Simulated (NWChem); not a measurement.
System: Ga$_{2}$N$_{2}$H$_{8}$; SMILES of its parts [NH2][GaH2].[NH2][GaH2]

```xyz
12

Ga     0.0000    -1.4898     0.0000
Ga     0.0000     1.4898     0.0000
N      1.3912     0.0000     0.0000
H      2.0070     0.0000    -0.8234
H      2.0070     0.0000     0.8234
H      0.0000    -2.2059     1.4069
H      0.0000    -2.2059    -1.4069
N     -1.3912     0.0000     0.0000
H     -2.0070     0.0000    -0.8234
H     -2.0070     0.0000     0.8234
H      0.0000     2.2059     1.4069
H      0.0000     2.2059    -1.4069
```
Atoms are numbered in this order, from 1.

Program: NWChem. All runs use the structure optimised with PBE-D3(BJ)/def2-SVP. Vzz is the largest principal value of the second derivative of the potential at the nucleus (NWChem prints the opposite sign); η is the asymmetry. Non-relativistic.

| level | Vzz Ga2 (a.u.) | η Ga2 | Vzz N8 (a.u.) | η N8 |
|---|---|---|---|---|
| Hartree-Fock/cc-pVTZ | -1.620 | 0.75 | -0.539 | 0.87 |
| Hartree-Fock/def2-TZVP | -1.809 | 0.73 | -0.551 | 0.88 |
| PBE/cc-pVTZ | (withheld) | 0.74 | (withheld) | 0.80 |
| PBE/def2-TZVP | -1.600 | 0.71 | -0.462 | 0.82 |

### Question
Complete the blanks.

### Answer

- PBE/cc-pVTZ, Vzz Ga2 (a.u.): -1.429
- PBE/cc-pVTZ, Vzz N8 (a.u.): -0.450
